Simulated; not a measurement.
The numbers below are computed, except where a source is named.
Ionisation ladder of polonium, from Po to Po21+. Each ion is in the ground configuration listed by NIST, and IE = E(next ion) - E(this ion). Code: a radial shooting solver on a logarithmic mesh with Libxc functionals. Model: scalar-relativistic Kohn-Sham, SCAN, spin-polarised, spherical densities, finite nucleus; open shells are filled with parallel spins first (spin-orbit coupling, left out, can overturn this in heavy ions); meta-GGA in the generalised Kohn-Sham scheme; Fermi nuclear charge, rms radius 5.5628 fm.

| species | configuration | IE, Delta-SCF (eV) | -e(HOMO) (eV) | HOMO |
|---|---|---|---|---|
| Po | [Hg] 6p4 | 8.166 | 5.005 | 6p down |
| Po+ | [Hg] 6p3 | 18.240 | 14.270 | 6p up |
| Po2+ | [Hg] 6p2 | 26.354 | 22.283 | 6p up |
| Po3+ | [Hg] 6p1 | ? | 30.588 | 6p up |
| Po4+ | [Hg] | 59.107 | 54.180 | 6s |
| Po5+ | [Xe] 4f14 5d10 6s1 | ? | 66.331 | 6s up |
| Po6+ | [Xe] 4f14 5d10 | ? | 101.84 | 5d |
| Po7+ | [Xe] 4f14 5d9 | 129.06 | 119.88 | 5d down |
| Po8+ | [Xe] 4f14 5d8 | 147.89 | 138.46 | 5d down |
| Po9+ | [Xe] 4f14 5d7 | 167.16 | 157.54 | 5d down |
| Po10+ | [Xe] 4f14 5d6 | 186.70 | 177.01 | 5d down |
| Po11+ | [Xe] 4f14 5d5 | 214.75 | 204.36 | 5d up |
| Po12+ | [Xe] 4f14 5d4 | 236.02 | 225.43 | 5d up |
| Po13+ | [Xe] 4f14 5d3 | 257.64 | 246.89 | 5d up |
| Po14+ | [Xe] 4f14 5d2 | 279.58 | 268.70 | 5d up |
| Po15+ | [Xe] 4f14 5d1 | 301.74 | 290.81 | 5d up |
| Po16+ | [Xe] 4f14 | 414.43 | 402.31 | 5p |
| Po17+ | [Kr] 4d10 4f14 5s2 5p5 | 439.87 | 427.07 | 5p down |
| Po18+ | [Kr] 4d10 4f14 5s2 5p4 | ? | 453.53 | 5p down |
| Po19+ | [Kr] 4d10 4f14 5s2 5p3 | 498.75 | 486.17 | 5p up |
| Po20+ | [Kr] 4d10 4f14 5s2 5p2 | 525.15 | 511.90 | 5p up |
| Po21+ | [Kr] 4d10 4f14 5s2 5p1 | 551.65 | 539.38 | 5p up |

Estimate the withheld Delta-SCF values.

Answer. Po3+: 34.967 eV (NIST 36); Po5+: 71.541 eV (NIST 69); Po6+: 110.76 eV (NIST 108); Po18+: 465.32 eV (NIST 473).

Cost: 23 timed runs behind this needed 0.21 to 3.7 s of wall time each (median 0.25 s), on one thread (processor not recorded).
